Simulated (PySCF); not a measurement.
A PySCF script (with the pyscf-properties extension) for the NMR shieldings of 6-methylbenzo[b]thiophene (SMILES Cc1ccc2ccsc2c1), on a PBE0-D3(BJ)/def2-SVP geometry:

```python
import basis_set_exchange as bse
import numpy as np
from pyscf import gto, dft
from pyscf.prop import nmr

atoms = """
C    -2.963192   -0.557791   -0.181319
C    -1.504456   -0.238811   -0.018415
C    -1.098254    1.020569    0.474530
C     0.236264    1.334122    0.667096
C     1.227288    0.384002    0.365847
C     2.657242    0.473233    0.475520
C     3.282696   -0.667652    0.078859
S     2.184416   -1.901549   -0.447515
C     0.816378   -0.875596   -0.131394
C    -0.532312   -1.187419   -0.324274
H    -3.128239   -1.307589   -0.968252
H    -3.385557   -0.963887    0.753237
H    -3.544872    0.339641   -0.437380
H    -1.863205    1.765833    0.707653
H     0.523570    2.317191    1.047583
H     3.185269    1.356244    0.837264
H     4.353808   -0.865977    0.062710
H    -0.823614   -2.166106   -0.713249
"""
names = dict.fromkeys(["C", "S", "H"], "pcSseg-1")
basis = {el: gto.basis.parse(bse.get_basis(n, elements=[el], fmt="nwchem")) for el, n in names.items()}
mol = gto.M(atom=atoms, basis=basis, charge=0, verbose=0)
mf = dft.RKS(mol, xc="PBE0")
mf.grids.level = 2
mf.grids.alignment = dft.numint.BLKSIZE   # the property module wants whole blocks of grid points
mf.conv_tol = 1e-9
mf.kernel()

calc = nmr.RKS(mf)   # GIAO
C = mf.mo_coeff
Co = C[:, mf.mo_occ > 0]
resp = mf.gen_response(singlet=True, hermi=2)
def vind(x):   # induced exchange potential for any number of trial vectors
    d = np.einsum("pi,xij,qj->xpq", C, 2 * x.reshape(-1, C.shape[1], Co.shape[1]), Co, optimize=True)
    return np.einsum("xpq,pi,qj->xij", resp(d - d.transpose(0, 2, 1)), C, Co, optimize=True).ravel()
mo1, _ = nmr.rhf.solve_mo1(calc, with_cphf=vind)
sigma = calc.kernel(mo1)
for i, s in enumerate(sigma):   # ppm
    w = np.linalg.eigvalsh((s + s.T) / 2)
    print("%2d %-2s iso %8.1f  s11 %8.1f  s22 %8.1f  s33 %8.1f" % (i, mol.atom_pure_symbol(i), w.mean(), *w))
```

Problem. What does it print?

Solution. 
```
 0 C  iso    161.0  s11    139.6  s22    155.5  s33    187.9
 1 C  iso     45.7  s11    -55.1  s22     19.2  s33    173.0
 2 C  iso     53.6  s11    -48.8  s22     47.8  s33    161.7
 3 C  iso     55.8  s11    -43.2  s22     42.4  s33    168.3
 4 C  iso     43.7  s11    -33.9  s22      9.0  s33    155.9
 5 C  iso     55.9  s11    -28.5  s22     55.4  s33    140.9
 6 C  iso     50.9  s11    -42.9  s22     56.1  s33    139.5
 7 S  iso    323.8  s11    193.6  s22    374.8  s33    403.1
 8 C  iso     37.3  s11    -32.9  s22      4.4  s33    140.5
 9 C  iso     56.9  s11    -39.6  s22     51.6  s33    158.9
10 H  iso     28.9  s11     23.5  s22     28.7  s33     34.5
11 H  iso     28.5  s11     25.1  s22     25.5  s33     34.8
12 H  iso     28.9  s11     23.6  s22     28.3  s33     34.8
13 H  iso     24.0  s11     19.5  s22     24.2  s33     28.1
14 H  iso     23.4  s11     18.3  s22     24.6  s33     27.3
15 H  iso     23.9  s11     19.7  s22     24.7  s33     27.4
16 H  iso     24.1  s11     20.6  s22     24.9  s33     26.9
17 H  iso     23.5  s11     17.9  s22     23.1  s33     29.5
```

These numbers come from an equivalent density-fitted implementation of the same equations, which agrees with the script to about 0.01 ppm for H and up to a few tenths of a ppm for heavy atoms, so last digits may differ.

Problem. Turn these shieldings into chemical shifts. Referencing at the same level of theory: TMS for 13C (184.41 ppm), 1H (31.27 ppm); 33S (495.66 ppm) vs CS2.

Solution. Averaging equivalent atoms: C 8: 147.1; C 4: 140.8; C 1: 138.7; C 6: 133.5; C 2: 130.8; C 3: 128.6; C 5: 128.5; C 9: 127.5; C 0: 23.4; S 7: 172; H 14: 7.87; H 17: 7.74; H 15: 7.33; H 13: 7.32; H 16: 7.16; H 10/11/12: 2.51 ppm. 

Size and cost of the density-fitted run: 217 basis functions, 39 s wall time on 1 thread of an Arm Neoverse V2, shared host.
